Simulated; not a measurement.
The numbers below are computed, except where a source is named.
Species: Th. Configuration: [Rn] 6d2 7s2 (the NIST ground configuration).

Level of theory: scalar-relativistic Kohn-Sham, PBEsol, spin-polarised, spherical densities, point nucleus; open shells are filled with parallel spins first (spin-orbit coupling, left out, can overturn this in heavy ions) (a radial shooting solver on a logarithmic mesh with Libxc functionals).

Energy parts (eV):
total: -719498.06
kinetic: 839611.85
electron-nucleus: -1815629.44
Hartree: 268681.31
exchange-correlation: -12161.78

Orbitals (lengths in bohr, moments of r in powers of bohr; <r^-3> diverges for s and p1/2):
orbital  occ.  eigenvalue (eV)   <1/r>      <r>  <r^-3>
1s up       1        -110027.9   118.3  0.01409       -
1s down     1        -110027.9   118.3  0.01409       -
2s up       1        -20403.00   27.84  0.05919       -
2s down     1        -20402.97   27.84  0.05919       -
2p up       3        -17067.36   23.48  0.05487   43300
2p down     3        -17067.33   23.48  0.05487   43300
3s up       1        -5113.395   10.28   0.1527       -
3s down     1        -5113.383   10.28   0.1527       -
3p up       3        -4182.617   9.042   0.1565   10410
3p down     3        -4182.605   9.042   0.1565   10410
3d up       5        -3349.788   8.412   0.1422    1179
3d down     5        -3349.768   8.412   0.1422    1179
4s up       1        -1285.199   4.474   0.3317       -
4s down     1        -1285.176   4.474   0.3317       -
4p up       3        -981.0204   3.952   0.3566    2704
4p down     3        -980.9984   3.952   0.3566    2704
4d up       5        -666.3416   3.569   0.3708   277.6
4d down     5        -666.3155   3.569   0.3708   277.6
4f up       7        -329.3487   3.221   0.3703   61.16
4f down     7        -329.3204   3.221   0.3703   61.16
5s up       1        -283.1762   1.997   0.6970       -
5s down     1        -283.0965   1.997   0.6970       -
5p up       3        -190.4312   1.725   0.7848   620.2
5p down     3        -190.3573   1.725   0.7849   620.1
5d up       5         -90.8085   1.420   0.9291   51.04
5d down     5         -90.7393   1.421   0.9288   51.05
6s up       1         -46.0326  0.8556    1.537       -
6s down     1         -45.6903  0.8602    1.529       -
6p up       3         -23.5745  0.6852    1.884   102.1
6p down     3         -22.9302  0.6918    1.869   104.7
6d up       2          -3.4685  0.4141    3.106   3.936
6d down     0          -2.5529  0.4059    3.212   3.833
7s up       1          -4.7449  0.3149    3.988       -
7s down     1          -3.9912  0.3030    4.135       -
7p up       0          -1.3693  0.2174    5.747   8.646
7p down     0          -1.0011  0.2007    6.200   6.749

The highest occupied level is 6d up at -3.468 eV. For comparison, the ionisation energy in NIST's Atomic Spectra Database is 6.307 eV (measured). In exact Kohn-Sham theory the highest level is minus the ionisation energy, but local and semilocal functionals leave it too shallow, through self-interaction and a potential that decays too fast; potentials with the right tail come closer. Spin moment in Bohr magnetons: 2. Summed over all electrons, <r^2> = 109.4 bohr^2, which gives a Langevin (diamagnetic) susceptibility term of -86.6 x 10^-6 cm^3/mol.

Time and hardware: the calculation behind this took 0.35 s of wall time on one thread (processor not recorded).
